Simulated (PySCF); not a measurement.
Compound: C₇H₇F₂ (doublet state).
Structure used (GFN2-xTB), in Å, numbered top down from 1:
```xyz
16
C7H7F2 angstrom
C      1.3099    1.6846   -0.2416
C      0.5646    0.5445   -0.2105
C      0.0852    0.0566    1.0273
C     -0.7730   -1.0272    1.2730
C     -1.1828   -1.4406    2.4952
F     -1.2485   -1.7214    0.2114
C      0.2955   -0.1803   -1.4583
C     -0.0003    0.4314   -2.5928
F     -0.2139   -0.2508   -3.7279
H      1.5262    2.2338    0.6577
H      1.7175    2.0639   -1.1602
H      0.3892    0.5974    1.9112
H     -1.8493   -2.2767    2.5941
H     -0.8510   -0.9437    3.3853
H      0.3386   -1.2586   -1.4388
H     -0.1155    1.4962   -2.7365
```

The hyperfine couplings belong to this conformer and change with its torsions.

Identity: `[CH2]C(=C/C(=C)F)/C=C/F` [radical].

Computed, not measured: UKS B3LYP, pcH-1 on C F H, non-relativistic, mean-field spin-orbit, GIAO in PySCF. The structure is a single GFN2-xTB conformer in the gas phase; no vibrational or solvent corrections. A GFN2-xTB geometry isn't a minimum of the functional, and hyperfine couplings can be far from their values at a DFT geometry. The frame is twisted about the C2–C7 bond at this geometry (dihedral C3–C2–C7–H15 = -39°); couplings at other torsion angles weren't computed. The SCF solution wasn't tested for stability. ⟨S²⟩ is 0.796 where a pure state has 0.75.

Principal values of hyperfine tensors in MHz (contact and dipolar terms together), for some of the nuclei:

```
atom  isotope      A1      A2      A3
  C4      13C  -73.84  -34.43  -31.00
  C1      13C    2.73    4.25  115.39
  C2      13C  -65.12  -29.14  -25.76
  C5      13C    1.03    2.55  116.09
 H12       1H  -47.94  -35.34  -14.14
 H13       1H  -50.14  -31.54  -12.03
 H11       1H  -49.72  -31.25  -11.91
 H14       1H  -45.31  -30.76  -12.25
```

(1) Give the isotropic coupling of each nucleus in MHz and in mT (g = 2.0024), and the anisotropic part.

(2) What spin density at the nucleus of C2 lies behind its contact coupling (g_N = 1.40482)?

(3) C3 (13C, g_N = 1.40482) isn't in the table. Its spin density at the nucleus is 0.0444 bohr⁻³. What is its contact coupling?

(4) In a single crystal, with the field along each principal axis of the tensor of C2 in turn, what first-order splitting does this nucleus give (isotropic g, quadrupole terms neglected)?

## Answers

(1) a_iso = (A1 + A2 + A3)/3, Ti = Ai − a_iso; 1 mT corresponds to 28.026 MHz.

```csv
atom,a_iso (MHz),a_iso (mT),T1,T2,T3
C4,-46.42,-1.656,-27.42,12.00,15.42
C1,40.79,1.455,-38.06,-36.54,74.60
C2,-40.01,-1.428,-25.11,10.86,14.25
C5,39.89,1.423,-38.86,-37.34,76.20
H12,-32.47,-1.159,-15.47,-2.87,18.34
H13,-31.24,-1.115,-18.90,-0.30,19.20
H11,-30.96,-1.105,-18.76,-0.29,19.05
H14,-29.44,-1.050,-15.87,-1.32,17.19
```

(2) a_FC = 800.24 MHz bohr³ × g_N × ρ(0)/(2S). With a_FC = -40.01 MHz and 2S = 1, ρ(0) = -0.03559 bohr⁻³.

(3) By the same relation, a_FC = 49.9 MHz. Its full tensor has the principal values 6.71, 6.84, 136.19 MHz.

(4) 2 lines (I = 1/2), spaced by |A_i|/(g × 13.996): 2.32, 1.04, 0.92 mT along the axes of A1, A2 and A3.

Time: 86 s wall (grids of density and orbitals included); peak memory 1.1 GiB. Hardware: an Arm Neoverse V2 with one thread, no GPU, on a shared host.
